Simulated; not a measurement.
Born–Oppenheimer molecular dynamics of BBrFH3 (6 atoms, charge 0, multiplicity 1). It starts at the highest image of a converged band, a first-order saddle point between two minima.

Method: RKS B3LYP-D4/def2-SVP.

```
ensemble                      : NVE (velocity Verlet)
time step                     : 0.5 fs
steps asked                   : 200
starting velocities drawn for : 100 K
seed                          : 6903
```

Frames 0.5 fs apart, positions in Å.

Velocities at 50 fs (Å/ps):

```
B -3.79 -15.32 0.75
H 3.60 -12.80 0.47
F 1.52 1.30 -1.69
H 4.98 10.10 -16.39
Br 0.14 1.56 0.12
H -7.62 18.88 30.64
```

```xyz
6
Properties=species:S:1:pos:R:3 time_fs=50 energy_less_start_eV=-0.206 T=498
B 0.047 -0.008 0.106
H -0.007 -0.286 1.282
F 1.200 -0.182 -0.513
H -0.964 0.133 -0.531
Br -0.006 2.440 0.711
H 0.077 1.203 1.397
6
Properties=species:S:1:pos:R:3 time_fs=50.5 energy_less_start_eV=-0.222 T=530
B 0.045 -0.016 0.107
H -0.005 -0.293 1.283
F 1.200 -0.181 -0.513
H -0.961 0.138 -0.540
Br -0.006 2.441 0.711
H 0.073 1.212 1.413
6
Properties=species:S:1:pos:R:3 time_fs=51 energy_less_start_eV=-0.240 T=564
B 0.043 -0.024 0.107
H -0.003 -0.300 1.284
F 1.201 -0.180 -0.514
H -0.959 0.142 -0.548
Br -0.006 2.442 0.711
H 0.070 1.220 1.431
6
Properties=species:S:1:pos:R:3 time_fs=51.5 energy_less_start_eV=-0.257 T=597
B 0.041 -0.032 0.107
H -0.001 -0.309 1.285
F 1.202 -0.180 -0.515
H -0.956 0.146 -0.555
Br -0.006 2.443 0.711
H 0.066 1.226 1.451
6
Properties=species:S:1:pos:R:3 time_fs=52 energy_less_start_eV=-0.273 T=629
B 0.038 -0.040 0.106
H 0.001 -0.318 1.287
F 1.203 -0.179 -0.516
H -0.953 0.149 -0.563
Br -0.006 2.444 0.711
H 0.063 1.233 1.472
6
Properties=species:S:1:pos:R:3 time_fs=52.5 energy_less_start_eV=-0.288 T=656
B 0.036 -0.048 0.106
H 0.003 -0.327 1.289
F 1.204 -0.178 -0.517
H -0.949 0.151 -0.570
Br -0.006 2.445 0.711
H 0.059 1.239 1.494
6
Properties=species:S:1:pos:R:3 time_fs=53 energy_less_start_eV=-0.299 T=678
B 0.034 -0.056 0.105
H 0.004 -0.338 1.292
F 1.204 -0.178 -0.518
H -0.946 0.153 -0.576
Br -0.006 2.446 0.711
H 0.056 1.245 1.517
6
Properties=species:S:1:pos:R:3 time_fs=53.5 energy_less_start_eV=-0.307 T=694
B 0.032 -0.065 0.105
H 0.006 -0.348 1.293
F 1.205 -0.177 -0.518
H -0.942 0.153 -0.581
Br -0.005 2.447 0.711
H 0.053 1.252 1.541
6
Properties=species:S:1:pos:R:3 time_fs=54 energy_less_start_eV=-0.314 T=706
B 0.030 -0.073 0.104
H 0.008 -0.360 1.295
F 1.206 -0.177 -0.519
H -0.938 0.153 -0.586
Br -0.005 2.448 0.711
H 0.049 1.260 1.565
6
Properties=species:S:1:pos:R:3 time_fs=54.5 energy_less_start_eV=-0.318 T=715
B 0.028 -0.082 0.102
H 0.009 -0.372 1.296
F 1.207 -0.176 -0.520
H -0.934 0.152 -0.591
Br -0.005 2.449 0.711
H 0.046 1.269 1.588
6
Properties=species:S:1:pos:R:3 time_fs=55 energy_less_start_eV=-0.322 T=723
B 0.026 -0.090 0.101
H 0.010 -0.384 1.296
F 1.208 -0.176 -0.520
H -0.930 0.150 -0.594
Br -0.005 2.450 0.711
H 0.042 1.280 1.611
6
Properties=species:S:1:pos:R:3 time_fs=55.5 energy_less_start_eV=-0.327 T=732
B 0.024 -0.099 0.100
H 0.011 -0.397 1.295
F 1.208 -0.175 -0.521
H -0.927 0.147 -0.597
Br -0.005 2.451 0.711
H 0.039 1.292 1.633
```

Of the whole run (100 fs, mean temperature of the second half 1080 K): The conserved energy stayed within 0.047 meV per atom of its start (net change -0.014 meV per atom), so the integration is sound. The kinetic energy rose, since the run started high on the potential surface and went downhill. It ends in pieces (BFH2 + BrH), so much of that is their flight and rotation, not heat. A run of 0.1 ps of so small a system gives no equilibrium averages. The orbitals stay closed-shell, which can raise the energy where a bond breaks towards radicals; this wasn't checked here.

Run time: 9.7 min on 1 thread of Intel(R) Xeon(R) Platinum 8259CL CPU @ 2.50GHz (Skylake/Cascade Lake) (shared host), peak memory 0.17 GiB.
